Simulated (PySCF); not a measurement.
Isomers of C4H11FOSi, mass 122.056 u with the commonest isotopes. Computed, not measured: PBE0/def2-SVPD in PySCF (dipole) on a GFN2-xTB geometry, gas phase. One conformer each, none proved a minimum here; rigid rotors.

Task: Order these by dipole moment, largest first.
A. `[CH3:1][CH:2]([CH3:3])[O:4][Si@H:5]([CH3:6])[F:7]` with C1–C2–O4–Si5 159°, C2–O4–Si5–C6 177°
B. `[CH3:1][C:2]([CH3:3])([CH2:4][F:5])[O:6][SiH3:7]` with C1–C2–C4–F5 -52°, C1–C2–O6–Si7 71°
C. `[CH3:1][O:2][SiH2:3][C:4]([CH3:5])([CH3:6])[F:7]` with C1–O2–Si3–C4 178°, O2–Si3–C4–C5 168°
D. `[CH3:1][O:2][SiH2:3][CH2:4][CH2:5][CH2:6][F:7]` with C1–O2–Si3–C4 -179°, O2–Si3–C4–C5 -177°, Si3–C4–C5–C6 -178°, C4–C5–C6–F7 -178°

Result: D (2.40 D), C (2.19 D), B (1.81 D), A (1.51 D).

Task: Order these by rotational constant C, largest first.
A. `[CH3:1][C:2]([CH3:3])([CH2:4][F:5])[O:6][SiH3:7]` with C1–C2–C4–F5 -52°, C1–C2–O6–Si7 71°
B. `[CH3:1][O:2][SiH2:3][C:4]([CH3:5])([CH3:6])[F:7]` with C1–O2–Si3–C4 178°, O2–Si3–C4–C5 168°
C. `[CH3:1][O:2][SiH2:3][CH2:4][CH2:5][CH2:6][F:7]` with C1–O2–Si3–C4 -179°, O2–Si3–C4–C5 -177°, Si3–C4–C5–C6 -178°, C4–C5–C6–F7 -178°
D. `[CH3:1][CH:2]([CH3:3])[O:4][Si@H:5]([CH3:6])[F:7]` with C1–C2–O4–Si5 159°, C2–O4–Si5–C6 177°

Result: A (1391 MHz), B (1179 MHz), D (1052 MHz), C (594.0 MHz).

Task: Order these by rotational constant A, largest first.
A. `[CH3:1][O:2][SiH2:3][C:4]([CH3:5])([CH3:6])[F:7]` with C1–O2–Si3–C4 178°, O2–Si3–C4–C5 168°
B. `[CH3:1][CH:2]([CH3:3])[O:4][Si@H:5]([CH3:6])[F:7]` with C1–C2–O4–Si5 159°, C2–O4–Si5–C6 177°
C. `[CH3:1][O:2][SiH2:3][CH2:4][CH2:5][CH2:6][F:7]` with C1–O2–Si3–C4 -179°, O2–Si3–C4–C5 -177°, Si3–C4–C5–C6 -178°, C4–C5–C6–F7 -178°
D. `[CH3:1][C:2]([CH3:3])([CH2:4][F:5])[O:6][SiH3:7]` with C1–C2–C4–F5 -52°, C1–C2–O6–Si7 71°

Result: C (11008 MHz), A (3808 MHz), B (3547 MHz), D (2560 MHz).

```json
{"SMILES": "CO[SiH2]C(C)(C)F", "point group": "C1", "Ia (u·Å²)": "132.73", "Ib (u·Å²)": "405.38", "Ic (u·Å²)": "428.58", "κ": "-0.95", "μa (D)": "1.12", "μb (D)": "0.83", "μc (D)": "1.69"}
{"SMILES": "CC(C)O[Si@H](C)F", "point group": "C1", "Ia (u·Å²)": "142.49", "Ib (u·Å²)": "387.62", "Ic (u·Å²)": "480.30", "κ": "-0.80", "μa (D)": "0.93", "μb (D)": "1.10", "μc (D)": "0.45"}
{"SMILES": "CO[SiH2]CCCF", "point group": "near Cs", "Ia (u·Å²)": "45.91", "Ib (u·Å²)": "823.41", "Ic (u·Å²)": "850.87", "κ": "-1.00", "μa (D)": "2.34", "μb (D)": "0.50", "μc (D)": "0.10"}
{"SMILES": "CC(C)(CF)O[SiH3]", "point group": "C1", "Ia (u·Å²)": "197.42", "Ib (u·Å²)": "282.66", "Ic (u·Å²)": "363.31", "κ": "-0.32", "μa (D)": "1.75", "μb (D)": "0.41", "μc (D)": "0.24"}
```

Cost: 4 timed runs behind this (TDDFT PBE0/def2-SVPD; inputs of 18 atoms) took 35 to 46 s of wall time each, on one thread of Intel Xeon 6975P-C or Intel Xeon Platinum 8581C. The hosts were shared with other jobs.
